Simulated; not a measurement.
An input meant for (H2Al-mu-Me)2 (C2H10Al2) (charge 0, singlet; atoms displaced at random, 0.03 Å in each coordinate).

```yaml
crystal:
  periodic: [false, false, false]
  atoms:
    - {symbol: Al, position_ang: [0.111861, -0.728950, 1.039029]}
    - {symbol: H, position_ang: [0.202242, -0.192079, 2.478792]}
    - {symbol: H, position_ang: [0.145554, -2.418740, 0.762203]}
    - {symbol: C, position_ang: [-1.668167, 0.085847, 0.220967]}
    - {symbol: Al, position_ang: [-0.091782, 0.823378, -1.005242]}
    - {symbol: H, position_ang: [-0.094174, 2.381744, -0.745150]}
    - {symbol: H, position_ang: [-0.198974, 0.175403, -2.488062]}
    - {symbol: C, position_ang: [1.709859, -0.114611, -0.214117]}
    - {symbol: H, position_ang: [-2.220419, 0.205615, -0.693130]}
    - {symbol: H, position_ang: [-2.122459, -0.891824, 0.661742]}
    - {symbol: H, position_ang: [-2.010979, 0.888144, 0.856316]}
    - {symbol: H, position_ang: [2.202085, -0.137991, 0.744106]}
    - {symbol: H, position_ang: [2.153616, 0.877698, -0.583324]}
    - {symbol: H, position_ang: [2.009788, -0.872424, -0.926171]}
basis:
  gaussian: {orbitals: STO-3G}
hamiltonian: {xc: {name: HF}}
correlation: {active_space: {window: {electrons: 6, orbitals: 2}}}
scf: {omitted_lower_state_checks: [starts]}
output: {forces: true}
```

```sh
$ dft run in.yaml --threads 4 --pin off --events-out ev --progress --plain --max-ram 3916MiB
```

It prints (some lines left out):

```
Functional definition: HF
474 factors; integrals over basis functions are off by at most 5.8e-5 eV
mean field evaluation 1: about -15198.5598 eV, gradient 1.9e1 eV
mean field evaluation 2: about -15198.6578 eV, gradient 1.9e1 eV
mean field evaluation 4: about -15200.3245 eV, gradient 9.1e-1 eV
mean field evaluation 8: about -15200.3276 eV, gradient 1.5e-6 eV
mean field -15200.32759325 eV, -558.6017359000 hartree, gradient 6.0e-7 eV, S^2 0.000000; 0 other end points of the search recorded, 0 dependent functions left out
reference -15200.32759325 eV, -558.6017359000 hartree; 24, 24 occupied and 14, 14 virtual orbitals, 474 factors
Error: 6 electrons in 2 orbitals form no window around the highest filled level of the reference
```

In this input the active space doesn't fit the electrons. The run stopped with an error.

Run time: the run behind this (14 atoms in its input) lasted 0.47 s of wall time on 4 threads of Intel Xeon at 2.5 GHz. The host was shared with other jobs. The program was a development build.
